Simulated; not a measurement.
Relaxation of a periodic cell of 20 atoms, B$_{9}$H$_{2}$N$_{9}$ (surface hBN monolayer, adsorbate H2), to a largest force component of 0.03 eV/Å in at most 60 steps.

These are results of DFT r2SCAN-D3(BJ), scalar-relativistic, plane waves, PAW, not measurements. Settings: cutoff 500 eV, k mesh 2x2x1, gaussian smearing 0.05 eV, no spin polarisation.

```xyz
20
Lattice="7.5300 0.0000 0.0000 -3.7650 6.5212 0.0000 0.0000 0.0000 11.0000" Properties=species:S:1:pos:R:3:forces:R:3
B 0.000 0.000 1.000 0.02 0.05 -0.08
N 1.255 0.725 1.000 -0.45 0.18 -0.72
B -1.255 2.174 1.000 -0.01 0.00 -0.01
N 0.000 2.898 1.000 0.03 0.00 0.02
B -2.510 4.347 1.000 0.09 0.02 -0.05
N -1.255 5.072 1.000 -0.03 -0.34 -0.56
B 2.510 0.000 1.000 -0.15 -0.23 -0.20
N 3.765 0.725 1.000 1.17 0.58 -1.68
B 1.255 2.174 1.000 -0.05 -0.02 -0.06
N 2.510 2.898 1.000 -0.01 0.00 0.08
B 0.000 4.347 1.000 -0.09 0.01 -0.05
N 1.255 5.072 1.000 0.02 -0.02 0.08
B 5.020 0.000 1.000 -0.04 0.12 -0.24
N 6.275 0.725 1.000 0.01 0.00 0.06
B 3.765 2.174 1.000 0.09 -0.08 -0.21
N 5.020 2.898 1.000 -0.01 -0.01 0.05
B 2.510 4.347 1.000 0.01 0.02 0.03
N 3.765 5.072 1.000 -0.03 -0.01 0.04
H 3.104 0.319 2.640 -1.37 -0.43 1.46
H 2.351 0.114 2.640 0.79 0.17 2.04
```

Question: Where does it end, and by what steps?

Answer: The forces met the threshold. The force dipped under the threshold on the way, but the program's further checks kept it going. Limits of this set-up: slab without dipole correction, a typed lattice constant that wasn't relaxed here. After 9 steps the energy has fallen by 1.387 eV; H20 moved furthest, 1.42 Å.

| step | energy less start (eV) | largest force component (eV/Å) | accepted |
| --- | --- | --- | --- |
| 0 | 0.0000 | 2.038 | yes |
| 1 | -0.6183 | 1.407 | yes |
| 2 | -0.9994 | 1.076 | yes |
| 3 | -1.2139 | 0.511 | yes |
| 4 | -1.3098 | 0.307 | yes |
| 5 | -1.3582 | 0.176 | yes |
| 6 | -1.3807 | 0.030 | yes |
| 7 | -1.3863 | 0.012 | yes |
| 8 | -1.3873 | 0.010 | yes |
| 9 | -1.3875 | 0.009 | yes |

```xyz
20
Lattice="7.5300 0.0000 0.0000 -3.7650 6.5212 0.0000 0.0000 0.0000 11.0000" Properties=species:S:1:pos:R:3
B 0.006 -0.003 0.855
N 1.260 0.721 0.853
B -1.250 2.171 0.855
N 0.005 2.895 0.856
B -2.505 4.345 0.856
N -1.250 5.069 0.854
B 2.515 -0.003 0.854
N 3.770 0.721 0.854
B 1.260 2.170 0.856
N 2.515 2.895 0.857
B 0.005 4.344 0.856
N 1.260 5.069 0.856
B 5.025 -0.003 0.855
N 6.280 0.721 0.855
B 3.770 2.171 0.855
N 5.025 2.895 0.856
B 2.515 4.344 0.857
N 3.770 5.069 0.856
H 3.015 0.361 3.829
H 2.347 0.129 4.056
```

Whether the end is a true minimum wasn't checked by a vibrational analysis.

The run took 2.1 min on 2 threads of INTEL(R) XEON(R) PLATINUM 8581C CPU @ 2.30GHz (Emerald Rapids) (shared host), peak memory 2 GiB.
